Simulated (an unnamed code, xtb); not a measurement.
One start, two levels: Sn2Br2, start arrangement: twisted.

```xyz
4

Sn     0.1805    -1.4631    -0.7068
Sn     1.0396     0.3579     1.2100
Br    -0.2201    -0.2489    -2.9580
Br    -1.0001     1.3542     2.4548
```
Charge 0, spin multiplicity 1.

With GFN2-xTB (xtb 6.7.1) the first stationary point (very flat minimum (lowest mode 15 cm⁻¹; its symmetry is not resolved)) lies 13.5 kcal/mol below the start; the network of the start is kept, and the end is a twisted (dihedral 103°) chain Br–Sn–Sn–Br; point group C2.

Problem. What does PBE0-D3(BJ)/def2-TZVP with def2 ECPs, restricted in the unnamed code give from the same start?

Solution. A different structure: the first stationary point (minimum) lies 30.6 kcal/mol below the start; the atoms rearrange to a network that is three-dimensional, 5 bonds (2 Br with 2 neighbours, 2 Sn with 3 neighbours); point group C2v.
Distances (Å): Sn1–Sn2 2.856, Sn1–Br3 2.764, Sn1–Br4 2.764, Sn2–Br3 2.764, Sn2–Br4 2.764; angles (°): Sn2–Sn1–Br3 58.9, Sn2–Sn1–Br4 58.9, Br3–Sn1–Br4 82.2, Sn1–Sn2–Br3 58.9, Sn1–Sn2–Br4 58.9, Br3–Sn2–Br4 82.2, Sn1–Br3–Sn2 62.2, Sn1–Br4–Sn2 62.2. Spin–orbit coupling is left out, which matters for heavy atoms. Bonds are judged by distance (1.2 times the sum of covalent radii, 1.32 for bridging hydrogen, 1.5 where pieces are held stiffly; atoms across a flat four-ring of two O, N, S or halogen bridges, and doubly bridged s-block atoms, are not joined).
